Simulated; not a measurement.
`O=[CH][AlH][F]` + CH₄ → `[CH3][AlH][CH]=O` + H–F at 500 K and 1 bar (formal exchange of groups at the Al–F bond).

Calculated with an electronic-structure code (gas phase, PBE0-D4/def2-TZVP geometries, no zero-point term in ΔE). CBS: MP2 limit from def2 TZ/QZ plus the TZ coupled-cluster correction, frozen cores. This one scheme is used for every species. Each species was taken in one conformer, which may not be the lowest.

| species | CCSD(T)/CBS energy (Eh) | H − E (kJ/mol) | S (J/(mol·K)) |
| --- | --- | --- | --- |
| `O=[CH][AlH][F]` | -456.27101 | 104.4 | 359.8 |
| CH₄ | -40.46206 | 135.6 | 206.8 |
| `[CH3][AlH][CH]=O` | -396.26377 | 198.5 | 406.4 |
| H–F | -100.39570 | 39.4 | 188.7 |

H − E and S are ideal-gas, rigid-rotor, harmonic terms from PBE0-D4/def2-TZVP, for one conformer and one mirror image of each species. 1 Eh = 2625.50 kJ/mol, R = 8.31446 J/(mol·K).

**Question.** By hand: ΔE, ΔH, ΔS and ΔG.

**Answer.** ΔE = (-396.26377) + (-100.39570) − (-456.27101) − (-40.46206) = 0.07360 Eh = 193.2 kJ/mol. Δ(H − E) = 198.5 + 39.4 − 104.4 − 135.6 = -2.1, so ΔH = 191.1 kJ/mol. ΔS = 406.4 + 188.7 − 359.8 − 206.8 = 28.5 J/(mol·K). ΔG = 191.1 − 500 × (28.5)/1000 = 176.8 kJ/mol.

**Question.** By hand: the equilibrium constant, and the temperature at which ΔG would vanish if ΔH and ΔS stayed fixed.

**Answer.** log₁₀ K = −ΔG/(RT ln 10) = -18.5. ΔG = 0 at ΔH/ΔS = 6705 K, far beyond where these terms or the molecules hold.

ΔH outweighs TΔS. A doubt of 5 kJ/mol in ΔE shifts log₁₀ K by 0.5 here. Other conformers and mirror images would add mixing entropy, several J/(mol·K) or more a flexible species. Modes under 60 cm⁻¹, often nearly free rotors, make the harmonic entropy too high. These are equilibria of isolated gas molecules and say nothing of rates. Largest T1 diagnostic: 0.015 (customary marks: 0.02 for closed shells, 0.045 for open ones).

Wall times of runs on species here (2 to 9 atoms): PBE0-D4/def2-TZVP relaxation (4 runs), 0.76 to 37 s each; PBE0-D4/def2-TZVP vibrational analysis (4 runs), 1.2 s to 2.2 min each. They ran on 2 threads of Arm Neoverse V1 (where recorded). Some hosts were shared with other jobs. The program was a development build.
